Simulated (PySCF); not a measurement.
# Spinor energies of Po (polonium, neutral)

Start: [Xe] 4f14 5d10 6s1 6p4 7s1; 6s1/2 filled at m_j = +1/2; 6p1/2 filled at m_j = +1/2; 6p3/2 filled at m_j = -1/2, +1/2, +3/2; 7s1/2 filled at m_j = +1/2. Calculated with PySCF 2.14 in x2c-SVPall-2c with one added diffuse shell each of s, p type (8s12p7d2f, 93 functions): generalised Hartree-Fock with the X2C-1e Hamiltonian and a Gaussian nucleus; one run each with spin-orbit coupling (SO) switched off, then screened by Boettger's factors. This is a chosen level, not necessarily the ground level.

```tsv
spinor shell	electrons	ε, spin-free (eV)	ε, screened SO (eV)	weight of nominal j (screened SO)	rms radius, screened SO (bohr)
1s1/2	2	-93641.1	-93595.2	1.000	0.0175
2s1/2	2	-17066.3	-17051.2	1.000	0.0706
2p1/2	2	-14583.5	-16366.9	1.000	0.0596
2p3/2	4	-14583.5	-13904.9	1.000	0.0682
3s1/2	2	-4220.3	-4214.8	1.000	0.180
3p1/2	2	-3503.2	-3906.1	1.000	0.172
3p3/2	4	-3503.2	-3345.4	1.000	0.189
3d3/2	4	-2778.1	-2845.4	1.000	0.166
3d5/2	6	-2778.1	-2728.1	1.000	0.170
4s1/2	2	-1025.8	-1023.6	1.000	0.393
4p1/2	2	-787.07	-887.48	1.000	0.396
4p3/2	4	-787.07	-746.67	1.000	0.431
4d3/2	4	-510.41	-524.72	1.000	0.440
4f5/2	6	-205.65	-207.60	1.000	0.465
4f7/2	8	-205.65	-201.72	1.000	0.467
5s1/2	2	-201.88	-200.98	1.000	0.867
5p1/2	2	-131.47	-150.99	1.000	0.921
5p3/2	4	-131.47	-123.07	1.000	1.01
5d3/2	4	-47.561	-49.131	0.988	1.24
5d5/2	6	-47.561	-45.400	0.992	1.25
6s1/2	1	-29.185	-28.673	1.000	2.19
6p3/2	3	-12.462	-12.249	0.591	2.85
6p1/2	1	-12.462	-14.329	0.648	2.70
7s1/2	1	-3.128	-3.099	1.000	5.45
```

Task: Where does 4d5/2 lie, and what is the 4d spin-orbit splitting (screened SO)?

Result: At -498.40 eV, 26.322 eV above 4d3/2.

```
   quantity     spin-free   screened SO
E (hartree)  -22173.18038  -22217.71676
        M_J             3             3
       ⟨J²⟩        12.015        12.020
       ⟨L²⟩         2.002         2.513
       ⟨S²⟩         6.013         5.977
```

Each row is a mean over spinors that exchange with the open shell spreads, by up to 5.311 eV (6p3/2).

Rows whose weight is well below 1 are mixtures of j = l ± 1/2: exchange outweighs spin-orbit coupling there, and the label is only the starting occupation.

Breit and QED terms are absent; they matter most for the inner s and p1/2 levels.

Densities and radii are taken from the X2C orbitals without a picture-change correction, which distorts them close to the nucleus.

Without spin-orbit coupling the j labels of p, d and f shells carry no meaning; the spin-free column gives the mean over the occupied spinors of each nl shell.

Of two timed runs behind this, the shorter needed 2.9 s of wall time and the longer 6.2 s, on one thread of Intel Xeon Platinum 8488C. The hosts were shared with other jobs, which can slow a run. Work shared with other runs, such as the integrals, isn't counted.
